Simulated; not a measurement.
Relaxation of a periodic cell of 17 atoms, LiBe16 (host Be, host structure hcp, interstitial Li), to a largest force component of 0.08 eV/Å in at most 25 steps.

The calculation used an electronic-structure code, DFT LDA, scalar-relativistic, plane waves, PAW. Settings: accuracy low, cutoff 420 eV, k mesh 2x3x2, fermi-dirac smearing 0.15 eV, no spin polarisation.

```xyz
17
Lattice="-2.2900 -3.9664 0.0000 3.4350 -1.9832 0.0000 0.0000 0.0000 7.1769" Properties=species:S:1:pos:R:3
Be 0.000 -3.966 0.000
Be 0.000 -2.644 1.794
Be 0.000 -3.966 3.588
Be 0.000 -2.644 5.383
Be -1.145 -1.983 0.000
Be 2.290 -2.644 1.794
Be -1.145 -1.983 3.588
Be 2.290 -2.644 5.383
Be 1.145 -1.983 0.000
Be 1.145 -0.661 1.794
Be 1.145 -1.983 3.588
Be 1.145 -0.661 5.383
Be 0.000 0.000 0.000
Be 1.145 -4.627 1.794
Be 0.000 0.000 3.588
Be 1.145 -4.627 5.383
Li 1.149 -3.250 4.474
```

**Question.** Where does it end, and by what steps?

**Answer.** The run ended unconverged. Limits of this set-up: coarse k mesh, low accuracy level. After 24 steps the energy has fallen by 5.345 eV; Be11 moved furthest, 1.74 Å. Joined: Be4–Be15, Be10–Li17, Be11–Be14.

| step | energy less start (eV) | largest force component (eV/Å) | accepted |
| --- | --- | --- | --- |
| 0 | 0.0000 | 4.324 | yes |
| 1 | -1.8609 | 2.824 | yes |
| 2 | -3.6865 | 0.632 | yes |
| 3 | -3.9782 | 0.612 | yes |
| 4 | -3.9625 | 0.550 | no |
| 5 | -4.1027 | 0.135 | yes |
| 6 | -4.1412 | 0.162 | yes |
| 7 | -4.2169 | 0.342 | yes |
| 8 | -4.3348 | 0.470 | yes |
| 9 | -4.5363 | 0.462 | yes |
| 10 | -4.7774 | 0.221 | yes |
| 11 | -4.8056 | 0.388 | yes |
| 12 | -4.8395 | 0.154 | yes |
| 13 | -4.8600 | 0.184 | yes |
| 14 | -4.8838 | 0.220 | yes |
| 15 | -4.8988 | 0.159 | yes |
| 16 | -4.9068 | 0.088 | yes |
| 17 | -4.9364 | 0.482 | yes |
| 18 | -4.9927 | 0.465 | yes |
| 19 | -4.8428 | 1.230 | no |
| 20 | -5.0688 | 0.369 | yes |
| 21 | -5.1644 | 0.297 | yes |
| 22 | -5.2330 | 0.493 | yes |
| 23 | -5.3369 | 0.354 | yes |
| 24 | -5.3448 | 0.567 | yes |

```xyz
17
Lattice="-2.2900 -3.9664 0.0000 3.4350 -1.9832 0.0000 0.0000 0.0000 7.1769" Properties=species:S:1:pos:R:3
Be 0.021 -4.110 0.110
Be 0.031 -2.816 1.832
Be -0.060 -4.221 3.619
Be -0.478 -2.968 5.545
Be -1.056 -2.122 0.092
Be 2.350 -2.902 1.669
Be -1.144 -2.310 3.566
Be 2.728 -3.013 5.372
Be 1.210 -2.306 -0.078
Be 1.227 -0.958 1.621
Be 0.122 -0.633 3.195
Be 1.515 -1.026 5.442
Be 0.169 -0.026 -0.265
Be 1.132 -4.885 1.816
Be 0.081 0.393 4.665
Be 1.143 -4.014 5.658
Li 1.319 -2.352 3.676
```

Time of the run: 63 s on 1 thread of Arm Neoverse V1 (shared host), peak memory 0.3 GiB.
